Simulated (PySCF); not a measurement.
Potential energy of HgAt along the bond

Set-up: PySCF, scalar-relativistic core potentials, basis sets Hg def2-SVP with ECP60, At def2-SVP with ECP60. Energies in eV from Hg + At in their ground configurations at the same level. State: ²Σ⁺ (doublet), unpaired electrons σ ↑.

All columns are PBE0. A positive dipole means Hg(−)At(+).

```tsv
R (Å)	E (eV)	μ (D)	Mulliken charge on Hg (basis-dependent)	HOMO (eV)	LUMO (eV)	Mayer bond order	⟨S²⟩
2.546	0.027	-1.28	0.20	-6.20	-3.80	1.02	0.75
2.664	-0.267	-1.59	0.19	-6.38	-4.02	0.94	0.75
2.782	-0.408	-1.85	0.18	-6.54	-4.21	0.86	0.76
2.871	-0.450	-1.99	0.18	-6.66	-4.33	0.80	0.76
2.960	-0.457	-2.09	0.17	-6.78	-4.44	0.74	0.76
3.049	-0.443	-2.15	0.16	-6.89	-4.54	0.67	0.76
3.167	-0.404	-2.16	0.14	-6.88	-4.65	0.59	0.76
3.315	-0.341	-2.08	0.13	-6.89	-4.77	0.49	0.75
3.493	-0.266	-1.89	0.10	-6.93	-4.88	0.38	0.75
3.730	-0.180	-1.55	0.08	-7.00	-4.99	0.26	0.75
```

A fit through these points gives, at Re = 2.940 Å, μ = -2.07 D and dμ/dR = -1.00 D/Å; the reduced mass is 103.0 u.

Q: How strong is the fundamental in the double-harmonic approximation, I = 42.26·(dμ/dR)²/μred km/mol?

A: I = 42.26·(-1.00)²/103.0 = 0.410 km/mol at PBE0.

These are scalar-relativistic numbers at best; spin–orbit coupling would shift them, the dissociation energy most. The state was picked by a PBE0 search and need not be the measured ground state.
